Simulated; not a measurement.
Start from `O[SiH]([GeH3])[CH2][GaH2]` and change one atom or group to get `O[SiH]([SiH3])[GeH3]`.

PBE0-D4/def2-TZVP geometries, multiplicity 1. Each molecule was computed in one conformer, which needn't be the lowest.

Scalar relativity is left out up to krypton.

| property | `O[SiH]([GeH3])[CH2][GaH2]` |
| --- | --- |
| size of the dipole moment (ωB97M-V/def2-TZVPP) / D | 1.85 |
| HOMO–LUMO gap (PBE/def2-TZVPP) / eV | 4.59 |
| LUMO energy (PBE/def2-TZVPP) / eV | -1.69 |
| HOMO energy (PBE0/def2-TZVPP) / eV | -7.39 |
| HOMO–LUMO gap (ωB97M-V/def2-TZVPP) / eV | 10.22 |
| HOMO–LUMO gap (PBE0/def2-TZVPP) / eV | 6.51 |

Problem. What does the change do to each property? (An estimate is asked.)

Solution. The program gave:
```tsv
property	`O[SiH]([SiH3])[GeH3]`	shift
size of the dipole moment (ωB97M-V/def2-TZVPP) / D	1.14	-0.71
HOMO–LUMO gap (PBE/def2-TZVPP) / eV	4.94	0.35
LUMO energy (PBE/def2-TZVPP) / eV	-1.53	0.16
HOMO energy (PBE0/def2-TZVPP) / eV	-7.58	-0.19
HOMO–LUMO gap (ωB97M-V/def2-TZVPP) / eV	10.58	0.36
HOMO–LUMO gap (PBE0/def2-TZVPP) / eV	6.88	0.37
```

With PBE0 the HOMO falls by 0.19 eV and the LUMO rises by 0.18 eV, so the gap widens by about 0.37 eV. PBE moves the HOMO by -0.19 eV and ωB97M-V by -0.08 eV. Dipoles are sizes alone; their direction can turn.

Positive LUMOs are unbound, so they and the gaps depend on the basis.

Wall times of runs on species here (12 to 14 atoms): PBE0-D4/def2-TZVPP single point (2 runs), 4.2 to 4.4 s each on 2 to 4 threads, plus one NVIDIA H100 GPU for one of the runs; PBE0-D4/def2-TZVP vibrational analysis, 2.7 min on one NVIDIA H100 GPU, with 2 threads. They ran on AMD EPYC 7R13 or Arm Neoverse V1. The hosts and some GPUs were shared, and the program was a development build.
